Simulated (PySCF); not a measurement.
# A survey of 29Si NMR shifts

PySCF calculation with NMR shieldings at PBE0/pcSseg-1/GIAO and GFN2-xTB geometry; gas phase, one conformer, rapidly exchanging positions averaged, non-relativistic.

Shieldings were converted by a linear fit to measured shifts: 29Si: δ = 279.94 − 0.822σ (rms 8.9 ppm, 72 shifts, 25.8 ppm with the 6 outliers that the fit left out vs TMS, solution or neat liquid). A few per cent of atoms miss by over 2 rms, more outside the fitted compound classes.

(1) Give the 29Si shifts of `O=CC#CC1=CC[SiH2]1`, `C[C@@H](F)[Si@@H](C=O)O[SiH3]`, `F/C=C\O[SiH2]OC[SiH3]`, `O=C(O)C1=C[SiH2]C1=O`, `CC/C=C\[SiH2]COC`.

(2) Match the shifts -24.8, -34.6, -54.9, -114.7 ppm to `CC#C[Si@@H]1C=CC1=O`, `CCC[C@H]([SiH3])C(C)=O`, `C#C[Si@@H]1[C@@H](F)[C@@H]1C=C`, `CC[C@@H](O)[C@H]1CC[SiH2]1`.

## Answers

(1) 
| compound | environment | δ (ppm) |
| --- | --- | --- |
| O=CC#CC1=CC[SiH2]1 | silicon bonded to 2 C, 2 H, in a 4-membered ring | -31.4 |
| [CH3:1][C@@H:2]([F:3])[Si@@H:4]([CH:5]=[O:6])[O:7][SiH3:8] | Si8: silicon bonded to O, 3 H | -33.7 |
| [CH3:1][C@@H:2]([F:3])[Si@@H:4]([CH:5]=[O:6])[O:7][SiH3:8] | Si4: silicon bonded to 2 C, O, H | -43.4 |
| [F:1]/[CH:2]=[CH:3]\[O:4][SiH2:5][O:6][CH2:7][SiH3:8] | Si5: silicon bonded to 2 O, 2 H | -27.9 |
| [F:1]/[CH:2]=[CH:3]\[O:4][SiH2:5][O:6][CH2:7][SiH3:8] | Si8: silicon bonded to C, 3 H | -65.9 |
| O=C(O)C1=C[SiH2]C1=O | silicon bonded to 2 C, 2 H, in a 4-membered ring | -24.5 |
| CC/C=C\[SiH2]COC | silicon bonded to 2 C, 2 H | -58.3 |

(2) -24.8: CC#C[Si@@H]1C=CC1=O (silicon bonded to 3 C, H, in a 4-membered ring); -34.6: CC[C@@H](O)[C@H]1CC[SiH2]1 (silicon bonded to 2 C, 2 H, in a 4-membered ring); -54.9: CCC[C@H]([SiH3])C(C)=O (silicon bonded to C, 3 H); -114.7: C#C[Si@@H]1[C@@H](F)[C@@H]1C=C (silicon bonded to 3 C, H, in a 3-membered ring).

Timing: 9 timed runs behind this (PBE0/pcSseg-1 NMR shielding; inputs of 12 to 22 atoms) took 33 to 96 s of wall time each (median 48 s), on one thread of Arm Neoverse N1 or Arm Neoverse V2. The hosts were shared, so the times are rough.
